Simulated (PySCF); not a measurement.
**Electron correlation in Ra⁶⁶⁺ (radium, charge +66)**

[Ar] 3d4, high-spin 5D determinant. Computed with PySCF 2.14 in an even-tempered Gaussian basis (17 s from 20 bohr⁻², ratio 2.5; 13 p from 26 bohr⁻², ratio 2.5; 7 d from 26 bohr⁻², ratio 2.5; 4 f from 95 bohr⁻², ratio 2.7; 3 g from 140 bohr⁻², ratio 2.7), with the spin-free X2C one-electron Hamiltonian (Gaussian nucleus). Frozen: [Ne]; 12 electrons correlated; the 27 highest virtual orbitals of each spin left out.

```tsv
level	correlation energy (mhartree)
CCSD	-517.14
(T)	-0.64
CCSD(T)	-517.78
```

Diagnostics: T1 = 9.5e-05, D1 = 0.0002, largest double amplitude 0.015.

Problem. Is a single reference adequate?

Solution. Yes, within this model without spin-orbit coupling: T1 lies below 0.03 and no double amplitude reaches 0.07.

At this charge the one-electron X2C treatment keeps the bare 1/r₁₂, with no two-electron picture change or Breit term. The effect here is smaller than on the frozen 1s shell; and a scalar Hamiltonian misses the large spin-orbit splitting of the p shells, which matters for ns² → np² pairs.

Spin-orbit coupling is strong in this species, so the high-spin LS determinant is a model state.

Cost: the PySCF run behind this took 61 s of wall time on one thread of Intel Xeon 6975P-C. The host was shared with other jobs. Work shared with other runs, such as the integrals, isn't counted.
